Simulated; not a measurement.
Results of a calculation; reference values are marked as such.
Fl, 114 electrons, occupied as [Rn] 5f14 6d10 7s2 7p2 (a chosen configuration; the ground configuration is not known).

Level of theory: scalar-relativistic Kohn-Sham, PBEsol, spin-unpolarised, spherical densities, finite nucleus; Fermi nuclear charge, rms radius 6.1 fm (estimated from 0.836 A^(1/3) + 0.57 fm) (a radial shooting solver on a logarithmic mesh with Libxc functionals).

Energy parts (hartree):
total: -49219.9249
kinetic: 66200.1654
electron-nucleus: -132127.6744
Hartree: 17403.3180
exchange-correlation: -695.7338

Orbitals (lengths in bohr, moments of r in powers of bohr; r(90%) holds 90 % of the orbital's charge):
[
 {"orbital": "1s", "occ.": "2", "eigenvalue (hartree)": "-7414.716", "r(90%)": "0.0182", "<r^2>": "0.0001318"},
 {"orbital": "2s", "occ.": "2", "eigenvalue (hartree)": "-1523.225", "r(90%)": "0.0632", "<r^2>": "0.001912"},
 {"orbital": "2p", "occ.": "6", "eigenvalue (hartree)": "-1129.267", "r(90%)": "0.0669", "<r^2>": "0.002035"},
 {"orbital": "3s", "occ.": "2", "eigenvalue (hartree)": "-410.1077", "r(90%)": "0.154", "<r^2>": "0.01250"},
 {"orbital": "3p", "occ.": "6", "eigenvalue (hartree)": "-305.2983", "r(90%)": "0.172", "<r^2>": "0.01526"},
 {"orbital": "3d", "occ.": "10", "eigenvalue (hartree)": "-244.0172", "r(90%)": "0.164", "<r^2>": "0.01310"},
 {"orbital": "4s", "occ.": "2", "eigenvalue (hartree)": "-118.2397", "r(90%)": "0.318", "<r^2>": "0.05578"},
 {"orbital": "4p", "occ.": "6", "eigenvalue (hartree)": "-84.35839", "r(90%)": "0.362", "<r^2>": "0.07161"},
 {"orbital": "4d", "occ.": "10", "eigenvalue (hartree)": "-61.07031", "r(90%)": "0.382", "<r^2>": "0.07735"},
 {"orbital": "4f", "occ.": "14", "eigenvalue (hartree)": "-39.77460", "r(90%)": "0.373", "<r^2>": "0.06957"},
 {"orbital": "5s", "occ.": "2", "eigenvalue (hartree)": "-31.27034", "r(90%)": "0.614", "<r^2>": "0.2135"},
 {"orbital": "5p", "occ.": "6", "eigenvalue (hartree)": "-19.93033", "r(90%)": "0.719", "<r^2>": "0.2898"},
 {"orbital": "5d", "occ.": "10", "eigenvalue (hartree)": "-11.38867", "r(90%)": "0.822", "<r^2>": "0.3702"},
 {"orbital": "6s", "occ.": "2", "eigenvalue (hartree)": "-5.97314", "r(90%)": "1.24", "<r^2>": "0.8669"},
 {"orbital": "5f", "occ.": "14", "eigenvalue (hartree)": "-3.61735", "r(90%)": "1.01", "<r^2>": "0.5240"},
 {"orbital": "6p", "occ.": "6", "eigenvalue (hartree)": "-2.85165", "r(90%)": "1.57", "<r^2>": "1.366"},
 {"orbital": "6d", "occ.": "10", "eigenvalue (hartree)": "-0.63183", "r(90%)": "2.30", "<r^2>": "2.746"},
 {"orbital": "7s", "occ.": "2", "eigenvalue (hartree)": "-0.57071", "r(90%)": "3.14", "<r^2>": "5.285"},
 {"orbital": "7p", "occ.": "2", "eigenvalue (hartree)": "-0.11919", "r(90%)": "5.47", "<r^2>": "14.92"}
]

The highest occupied level is 7p at -3.243 eV. Summed over all electrons, <r^2> = 93.56 bohr^2, which gives a Langevin (diamagnetic) susceptibility term of -74.1 x 10^-6 cm^3/mol. The density falls to 0.001 e/bohr^3 at r = 4.84 bohr.

The run behind this took 0.23 s (wall time) on one thread (processor not recorded).
